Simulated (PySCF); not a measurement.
J couplings in B(OCMe2)F3

Cartesian coordinates in Å; atom numbers follow the order of the lines, from 1:
```xyz
14

B    -0.521   -0.950   -1.869
O    -0.483   -0.951   -0.194
C    -0.009   -0.048    0.501
C    -0.053   -0.203    1.979
C     0.590    1.178   -0.088
H     0.969   -0.125    2.386
H    -0.626    0.632    2.412
H    -0.506   -1.161    2.260
H    -0.168    1.661   -0.723
H     1.396    0.875   -0.775
H     0.963    1.869    0.675
F     0.796   -0.878   -2.213
F    -1.235    0.173   -2.165
F    -1.133   -2.115   -2.142
```

Method: B3LYP/pcJ-1 (spin–dipole term only in couplings to heteroatoms)//PBE0-D3(BJ)/def2-SVP, PySCF 2.14.0 with density-fitted response routines; isolated molecule, single conformer, non-relativistic. Couplings are averaged over pairs made equivalent by symmetry, fast rotation or ring inversion, so a value needn't be that of the named pair in this geometry, while other rotamers aren't included; one pair stands for each set, and the list holds those of at least 0.8 Hz over up to four bonds, among pairs with at least one B or C or H or F atom (others weren't computed).

Isotopes: 13C, 1H, 11B, 19F, 17O. Couplings to quadrupolar nuclei such as 17O and 33S are rarely resolved in practice.

```json
{"pair": "B1, O2", "bonds": "1", "J (Hz)": "0.9"}
{"pair": "B1, F12", "bonds": "1", "J (Hz)": "-54.3"}
{"pair": "O2, C3", "bonds": "1", "J (Hz)": "30.4"}
{"pair": "C3, C4", "bonds": "1", "J (Hz)": "?"}
{"pair": "C4, H6", "bonds": "1", "J (Hz)": "?"}
{"pair": "O2, C4", "bonds": "2", "J (Hz)": "-2.0"}
{"pair": "O2, F12", "bonds": "2", "J (Hz)": "-24.6"}
{"pair": "C3, H6", "bonds": "2", "J (Hz)": "?"}
{"pair": "C4, C5", "bonds": "2", "J (Hz)": "9.6"}
{"pair": "H6, H7", "bonds": "2", "J (Hz)": "-16.5"}
{"pair": "F12, F13", "bonds": "2", "J (Hz)": "-33.9"}
{"pair": "B1, C4", "bonds": "3", "J (Hz)": "1.2"}
{"pair": "O2, H6", "bonds": "3", "J (Hz)": "?"}
{"pair": "C3, F12", "bonds": "3", "J (Hz)": "1.6"}
{"pair": "C4, H9", "bonds": "3", "J (Hz)": "2.0"}
{"pair": "C4, F12", "bonds": "4", "J (Hz)": "2.5"}
{"pair": "H6, H9", "bonds": "4", "J (Hz)": "?"}
```

Q: Estimate the withheld couplings, with signs.

A: 
- 1J(C3,C4) = 42.3 Hz (mean over equivalent pairs that range from 39.5 to 45.2 Hz in this conformer)
- 1J(C4,H6) = 138.1 Hz (mean over equivalent pairs that range from 132.1 to 146.2 Hz in this conformer)
- 2J(C3,H6) = -5.0 Hz (mean over equivalent pairs that range from -6.7 to -1.5 Hz in this conformer)
- 3J(O2,H6) = -2.8 Hz (mean over equivalent pairs that range from -4.0 to -2.0 Hz in this conformer)
- 4J(H6,H9) = 1.1 Hz (mean over equivalent pairs that range from 0.0 to 2.9 Hz in this conformer)

Cost: the B3LYP/pcJ-1 indirect spin-spin coupling run behind this (14 atoms in its input) took 3 min of wall time on one thread of Intel Xeon at 2.5 GHz, with a peak memory of 1.1 GiB. The host was shared with other jobs.
